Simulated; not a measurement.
All-electron atom: Fr3+ in [Hg] 6p4. All-electron calculation, scalar-relativistic Kohn-Sham, RPBE, spin-unpolarised, spherical densities, point nucleus. Program: a radial shooting solver on a logarithmic mesh with Libxc functionals.

Normalised radial functions P(r) = r R(r), r in bohr:

r,5p,6s,6p
0.001045,0.0043,0.0530,0.0017
0.001405,0.0069,0.0640,0.0027
0.001889,0.0112,0.0763,0.0044
0.00254,0.0179,0.0890,0.0070
0.003415,0.0287,0.1010,0.0112
0.004592,0.0454,0.1098,0.0178
0.006173,0.0710,0.1119,0.0278
0.0083,0.1086,0.1022,0.0425
0.01116,0.1611,0.0752,0.0630
0.01512,0.2300,0.0247,0.0899
0.02033,0.3029,-0.0448,0.1184
0.02734,0.3576,-0.1198,0.1397
0.03675,0.3502,-0.1679,0.1366
0.04941,0.2268,-0.1439,0.0880
0.06644,-0.0357,-0.0211,-0.0150
0.08932,-0.3559,0.1547,-0.1400
0.1201,-0.5080,0.2402,-0.1973
0.1615,-0.2497,0.0922,-0.0923
0.2171,0.3486,-0.2142,0.1430
0.2919,0.7354,-0.3276,0.2816
0.3924,0.3553,-0.0070,0.1034
0.5276,-0.5915,0.4343,-0.2728
0.7093,-1.2579,0.4032,-0.4230
0.9536,-1.1442,-0.1960,-0.0931
1.282,-0.6002,-0.7954,0.4712
1.724,-0.1853,-0.8937,0.8099
2.318,-0.0312,-0.5659,0.7205
3.116,-0.0024,-0.2082,0.3894
4.189,-0.0001,-0.0423,0.1278
5.632,0.0000,-0.0039,0.0214

5p: eigenvalue -171.43 eV, 3 radial nodes at r = 0.0642, 0.184, 0.442 bohr, <r> = 0.847 bohr, 90 % of the charge inside 1.21 bohr. 6s: eigenvalue -54.577 eV, 5 radial nodes at r = 0.0169, 0.0689, 0.177, 0.394, 0.879 bohr, <r> = 1.71 bohr, 90 % of the charge inside 2.42 bohr. 6p: eigenvalue -36.756 eV, 4 radial nodes at r = 0.0641, 0.183, 0.427, 1.00 bohr, <r> = 2.07 bohr, 90 % of the charge inside 2.97 bohr.

Run time: the calculation behind this took 0.23 s of wall time on one thread (processor not recorded).
